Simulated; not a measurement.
Reactions of CH$_{5}$NSSi, SMILES `N[SiH]1CS1`.

Computed with an electronic-structure code on PBE0-D4/def2-TZVP structures; ΔE is electronic, products minus reactants. CBS: MP2 limit from def2 TZ/QZ plus the TZ coupled-cluster correction, frozen cores. This one scheme is used for every species, atoms too. DFT in def2-TZVPP. B3LYP here is the variant with VWN-RPA as its local correlation; programs differ in this. Open shells (•) are unrestricted, without spin–orbit coupling. Spin–orbit coupling would lower the free atoms: a little for C, S, Si. def2 core potentials past Kr. For Cd, Ge outer-core shells are correlated without core-valence functions, so the limit isn't a true one: a few kJ/mol of doubt a bond, and 10 to 20 or more in all where bonds break to atoms. Scalar relativity is left out up to krypton. One conformer a species, not always the lowest.

```tsv
reaction	CCSD(T)/CBS(def2) (eV)
`N[SiH]1CS1` + `C#C[Si](F)(F)F` → `C#C[SiH]1CS1` + `N[Si](F)(F)F`	-0.13
`N[SiH]1CS1` + `[CH3][Cd][CH](C)C` → `C[SiH]1CS1` + `C[CH](C)[Cd][NH2]`	0.39
`N[SiH]1CS1` → `NC1[SiH2]S1`	?
`N[SiH]1CS1` → `[SiH3]NC=S`	?
`N[SiH]1CS1` + H–F → `F[SiH]1CS1` + NH₃	-0.73
`N[SiH]1CS1` → C• + 5 H• + N• + S• + Si•	32.78
`N[SiH]1CS1` + `CC#N` → `N#C[SiH]1CS1` + CH₃NH₂	?
`N[SiH]1CS1` → `N[SiH2]C=S`	1.04
`N[SiH]1CS1` + HCl → `Cl[SiH]1CS1` + NH₃	-0.38
`N[SiH]1CS1` + `N[SiH2][CH2][GeH3]` → `C1[SiH2]S1` + `N[SiH2][CH2][GeH2][NH2]`	0.52
```

(1) Fill in the missing values. (Best estimate.)

Largest T1 diagnostic: 0.017, for `[SiH3]NC=S`.

## Answers

(1) Computed: `N[SiH]1CS1` → `NC1[SiH2]S1`: +1.31 eV; `N[SiH]1CS1` → `[SiH3]NC=S`: +0.89 eV; `N[SiH]1CS1` + `CC#N` → `N#C[SiH]1CS1` + CH₃NH₂: +1.09 eV.

Wall times of runs on species here (2 to 15 atoms): PBE0-D4/def2-TZVPP single point (21 runs), 0.15 to 16 s each on 2 to 4 threads, plus one NVIDIA H100 GPU for 2 of the runs; PBE0-D4/def2-TZVP vibrational analysis (18 runs), 1.2 s to 11 min each on 2 to 4 threads, plus one NVIDIA H100 GPU for one of the runs. They ran on various AMD EPYC, Arm Neoverse and Intel Xeon processors (where recorded). Some hosts and some GPUs were shared, and the program was a development build.
